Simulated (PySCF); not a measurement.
Predicted microwave data (PBE0-D3(BJ)/def2-SVP geometry optimisation, gas phase (PySCF)) for one isomer of C8H5NO:

* Rotational constants: A = 5039, B = 711.6, C = 623.6 MHz
* Dipole components: |μa| = 1.67 D, |μb| = 1.79 D, |μc| = 0.00 D
* Inertial defect: 0.00 u·Å²
* κ: -0.96

Task: Which structure is it? (One computed conformer of each.)
A. `[N:1]#[C:2][c:3]1[cH:4][cH:5][c:6]([CH:7]=[O:8])[cH:9][cH:10]1` with C5–C6–C7–O8 0°
B. `[N:1]#[C:2][c:3]1[cH:4][cH:5][cH:6][c:7]([CH:8]=[O:9])[cH:10]1` with C6–C7–C8–O9 180°
C. `[N:1]#[C:2][C:3](=[O:4])[c:5]1[cH:6][cH:7][cH:8][cH:9][cH:10]1` with C2–C3–C5–C6 180°

Result: A. It is N#Cc1ccc(C=O)cc1, a near-prolate asymmetric top, point group Cs. The candidates at the same level (rigid rotor, commonest isotopes):

| SMILES | A (MHz) | B (MHz) | C (MHz) | μa (D) | μb (D) | μc (D) | Δ (u·Å²) | point group | rotor |
| --- | --- | --- | --- | --- | --- | --- | --- | --- | --- |
| N#CC(=O)c1ccccc1 | 2943 | 973.8 | 731.7 | 4.79 | 0.40 | 0.00 | 0.00 | Cs | asymmetric top |
| N#Cc1ccc(C=O)cc1 | 5039 | 711.6 | 623.6 | 1.67 | 1.79 | 0.00 | 0.00 | Cs | near-prolate asymmetric top |
| N#Cc1cccc(C=O)c1 | 2287 | 986.2 | 689.1 | 2.13 | 4.91 | 0.00 | 0.00 | Cs | asymmetric top |

`N#Cc1cccc(C=O)c1` has A 55 % too low; `N#CC(=O)c1ccccc1` has A 42 % too low. In the right answer the mirror of this Cs structure is the ab plane, so μc vanishes by symmetry. No structure here is proved a minimum.

Cost: 3 timed runs behind this (PBE0-D3(BJ)/def2-SVP geometry optimisation; inputs of 15 atoms) took 42 s to 1.8 min of wall time each, on one thread of AMD EPYC 9R14 or Arm Neoverse N1 (where recorded). Some hosts were shared with other jobs.
